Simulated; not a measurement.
Values are calculated unless marked as measured or tabulated.
Species: U27+. Configuration: [Kr] 4d10 4f14 5s2 5p3 (the NIST ground configuration).

Level of theory: scalar-relativistic Kohn-Sham, r2SCAN, spin-polarised, spherical densities, finite nucleus; open shells are filled with parallel spins first (spin-orbit coupling, left out, can overturn this in heavy ions); meta-GGA in the generalised Kohn-Sham scheme; Fermi nuclear charge, rms radius 5.8571 fm (a radial shooting solver on a logarithmic mesh with Libxc functionals).

Energy parts (eV):
| part | energy |
|---|---|
| total | -752743.93 |
| kinetic | 885409.76 |
| electron-nucleus | -1857878.45 |
| Hartree | 231821.29 |
| exchange-correlation | -12096.54 |

Orbitals (lengths in bohr, moments of r in powers of bohr; r(90%) holds 90 % of the orbital's charge):
orbital	occ.	eigenvalue (eV)	r(90%)	<r^4>	<1/r>	<r>
1s up	1	-116782.0	0.0253	1.962e-07	122.6	0.01366
1s down	1	-116780.5	0.0253	1.962e-07	122.6	0.01366
2s up	1	-22459.48	0.0895	0.00002683	28.92	0.05730
2s down	1	-22459.12	0.0895	0.00002683	28.92	0.05730
2p up	3	-18792.06	0.0873	0.00002440	24.16	0.05338
2p down	3	-18791.13	0.0873	0.00002440	24.16	0.05338
3s up	1	-6209.464	0.217	0.0009409	10.68	0.1476
3s down	1	-6208.928	0.217	0.0009407	10.68	0.1476
3p up	3	-5186.684	0.227	0.001121	9.342	0.1518
3p down	3	-5185.990	0.227	0.001121	9.341	0.1518
3d up	5	-4296.779	0.214	0.0008651	8.660	0.1381
3d down	5	-4296.002	0.214	0.0008650	8.660	0.1381
4s up	1	-2096.503	0.455	0.01859	4.680	0.3184
4s down	1	-2095.052	0.455	0.01856	4.677	0.3184
4p up	3	-1758.516	0.492	0.02538	4.135	0.3416
4p down	3	-1757.128	0.492	0.02525	4.135	0.3415
4d up	5	-1416.796	0.520	0.03100	3.749	0.3527
4d down	5	-1415.169	0.519	0.03068	3.752	0.3522
4f up	7	-1056.668	0.529	0.03244	3.427	0.3443
4f down	7	-1054.856	0.527	0.03184	3.433	0.3434
5s up	1	-945.5650	0.870	0.2545	2.266	0.6243
5s down	1	-934.3395	0.867	0.2515	2.283	0.6217
5p up	3	-825.7229	0.945	0.3534	2.040	0.6762
5p down	0	-814.1274	0.946	0.3541	2.044	0.6758

The highest occupied level is 5p up at -825.72 eV. Spin moment in Bohr magnetons: 3. The density falls to 0.001 e/bohr^3 at r = 1.47 bohr. For comparison, the ionisation energy in NIST's Atomic Spectra Database is 840 eV (theoretical). In exact Kohn-Sham theory the highest level is minus the ionisation energy; the functional's error, spin-orbit coupling or QED terms that a run lacks, the filling of open shells and the uncertainty of a tabulated value can all part the two. The spin density at the nucleus is -107.9 e/bohr^3 (1s -49.3, 2s 23.1, 3s 36.2, 4s 40.2, 5s -158.1).

The calculation behind this took 0.22 s of wall time on one thread (processor not recorded).
